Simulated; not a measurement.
Species: U. Configuration: [Rn] 5f3 6d1 7s2.

Calculated with a radial shooting solver on a logarithmic mesh with Libxc functionals: scalar-relativistic Kohn-Sham, PBE, spin-unpolarised, spherical densities, point nucleus.

Energy parts (eV):
total: -761349.08
kinetic: 896657.49
electron-nucleus: -1928475.90
Hartree: 283308.74
exchange-correlation: -12839.41

Orbitals (lengths in bohr, moments of r in powers of bohr; r(max) is where P^2 peaks):
orbital  occ.  eigenvalue (eV)    r(max)   <1/r>
1s          2        -116110.9  0.008112   123.1
2s          2        -21709.58   0.04826   28.98
2p          6        -18022.57   0.04127   24.15
3s          2        -5481.268    0.1366   10.68
3p          6        -4458.351    0.1395   9.319
3d         10        -3574.328    0.1140   8.647
4s          2        -1396.871    0.3043   4.657
4p          6        -1062.929    0.3254   4.092
4d         10        -727.8946    0.3285   3.697
4f         14        -372.7793    0.2855   3.353
5s          2        -310.2905    0.6329   2.097
5p          6        -207.2172    0.7037   1.808
5d         10         -98.9786    0.7963   1.498
6s          2         -47.8588     1.349  0.8954
6p          6         -23.2390     1.613  0.7094
7s          2          -4.2339     3.484  0.3078
5f          3          -3.3419     1.061  0.9085
6d          1          -2.3256     2.408  0.3971

The highest occupied level is 6d at -2.326 eV. The density falls to 0.001 e/bohr^3 at r = 5.37 bohr. Summed over all electrons, <r^2> = 104.9 bohr^2, which gives a Langevin (diamagnetic) susceptibility term of -83.1 x 10^-6 cm^3/mol.

The calculation behind this needed 0.21 s (wall time) on one thread (processor not recorded).
